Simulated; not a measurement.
Intended: CH3Se2 (SMILES C[Se][Se]), doublet, at a GFN2-xTB geometry, the program with B3LYP/pcseg-1.

Here is a job for the program.
Input:
```yaml
crystal:
  periodic: [false, false, false]
  atoms:
    - {symbol: C, position_ang: [-2.11547240, -0.41879670, 0.07488089]}
    - {symbol: Se, position_ang: [-0.55419547, 0.77241374, -0.09237170]}
    - {symbol: Se, position_ang: [1.13849247, -0.64326175, 0.06997820]}
    - {symbol: H, position_ang: [-2.07265492, -0.92307861, 1.03673090]}
    - {symbol: H, position_ang: [-3.00980833, 0.19220440, 0.00649221]}
    - {symbol: H, position_ang: [-2.09080048, -1.14751331, -0.73112931]}
basis:
  gaussian:
  orbitals: pcseg-1.json
hamiltonian:
  xc: b3lyp
magnetization: {spin_polarized: true, initial_magnetization: 1}
```
The basis file holds pcseg-1 in the JSON format of the Basis Set Exchange.

It wrote (shortened):

```
Error: YAML parse error: error: line 11 column 11: `gaussian:` is empty; name the basis at `orbitals`, or remove the key
  --> <input>:11:11
   |
 9 |     - {symbol: H, position_ang: [-2.09080048, -1.14751331, -0.73112931]}
10 | basis:
11 |   gaussian:
   |           ^ `gaussian:` is empty; name the basis at `orbitals`, or remove the key
12 |   orbitals: pcseg-1.json
13 | hamiltonian:
   |
```

### Question
Diagnose this run.

### Answer
The block under gaussian lost its indent. The program stops before any SCF cycle: `Error: YAML parse error: error: line 11 column 11: 'gaussian:' is empty; name the basis at 'orbitals', or remove the key`. Mend: indent orbitals under gaussian.
Input:
```diff
   gaussian:
-  orbitals: pcseg-1.json
+    orbitals: pcseg-1.json
 hamiltonian:
```
The mended run converges to -4842.54309 Eh.
